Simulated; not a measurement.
Sg2.25+, 103.75 electrons, occupied as [Rn] 5f14 6d(up 2.75, down 0) 7s1 (fractional occupations, a model configuration). Calculated with a radial shooting solver on a logarithmic mesh with Libxc functionals: scalar-relativistic Kohn-Sham, LDA (Slater exchange, Perdew-Wang correlation), spin-polarised, spherical densities, finite nucleus; open shells are filled with parallel spins first (spin-orbit coupling, left out, can overturn this in heavy ions); Fermi nuclear charge, rms radius 5.97 fm (estimated from 0.836 A^(1/3) + 0.57 fm).

Unscreened Slater integrals over Kohn-Sham orbitals (cm^-1). They are taken over the spin-up orbitals.

integral    value
F0(6d,6d)   97951
F2(6d,6d)   52327
F4(6d,6d)   34923
F0(6d,7s)   83814
G2(6d,7s)   31959
F0(6d,5f)  122370
F2(6d,5f)   35971
F4(6d,5f)   17951
G1(6d,5f)   14763
G3(6d,5f)   12251
G5(6d,5f)  9579.7
F0(6d,6p)  113700
F2(6d,6p)   54473
G1(6d,6p)   59870
G3(6d,6p)   37572
F0(7s,7s)   76128
F0(7s,5f)   96197
G3(7s,5f)  4940.1
F0(7s,6p)   91411
G1(7s,6p)   11233
F0(5f,5f)  230400
F2(5f,5f)  115810
F4(5f,5f)   76420
F6(5f,5f)   56455
F0(5f,6p)  168470
F2(5f,6p)   69649
G2(5f,6p)   38432
G4(5f,6p)   29492
F0(6p,6p)  144770
F2(6p,6p)   79293

Derived for the open shells (J is the average intra-shell exchange parameter used in DFT+U). 6d: Racah B = F2/49 - 5 F4/441 = 671.9 cm^-1, C = 35 F4/441 = 2772 cm^-1, C/B = 4.12, F4/F2 = 0.667, J = (F2 + F4)/14 = 6232 cm^-1.

The run behind this took 0.34 s on one thread (processor not recorded).
